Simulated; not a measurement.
All-electron atom: Pa in [Rn] 5f2 6d1 7s2 (the NIST ground configuration). Method: scalar-relativistic Kohn-Sham, Wu-Cohen GGA, spin-polarised, spherical densities, finite nucleus; open shells are filled with parallel spins first (spin-orbit coupling, left out, can overturn this in heavy ions); Fermi nuclear charge, rms radius 5.6995 fm; computed with a radial shooting solver on a logarithmic mesh with Libxc functionals.

Radial electron density D(r) = 4 pi r^2 rho(r):

```
   r/bohr * D(r) (the largest magnitude, 178, reaches the edge; | marks zero)
0.0008901 |     *
 0.001045 |      *
 0.001226 |       *
 0.001438 |         *
 0.001688 |           *
 0.001997 |              *
 0.002343 |                 *
  0.00275 |                    *
 0.003227 |                        *
 0.003787 |                           *
 0.004444 |                               *
 0.005215 |                                  *
  0.00612 |                                     *
 0.007182 |                                       *
 0.008428 |                                       *
  0.00989 |                                       *
  0.01161 |                                      *
  0.01362 |                                    *
  0.01598 |                                   *
  0.01876 |                                   *
  0.02201 |                                     *
  0.02604 |                                         *
  0.03056 |                                               *
  0.03586 |                                                    *
  0.04208 |                                                      *
  0.04938 |                                                     *
  0.05795 |                                                *
    0.068 |                                            *
   0.0798 |                                           *
  0.09365 |                                              *
   0.1099 |                                                   *
    0.129 |                                                   *
   0.1513 |                                             *
   0.1776 |                                    *
   0.2084 |                               *
   0.2446 |                                 *
    0.287 |                                     *
   0.3395 |                                  *
   0.3984 |                          *
   0.4676 |                 *
   0.5487 |            *
   0.6439 |           *
   0.7556 |          *
   0.8867 |       *
    1.041 |     *
    1.221 |   *
    1.433 |  *
    1.682 |  *
    1.973 | *
    2.316 |*
    2.718 |*
    3.189 *
    3.743 *
    4.427 *
    5.195 *
    6.097 *
    7.155 *
    8.396 *
    9.853 *
    11.56 *
    13.57 *
```

D(r) has 4 maxima, at r = 0.00877, 0.0431, 0.120, 0.296 bohr, and minima at 0.0176, 0.0761, 0.212 bohr, inside which lie 1.84, 10.87, 30.04 electrons.

The calculation behind this needed 0.44 s of wall time on one thread (processor not recorded).
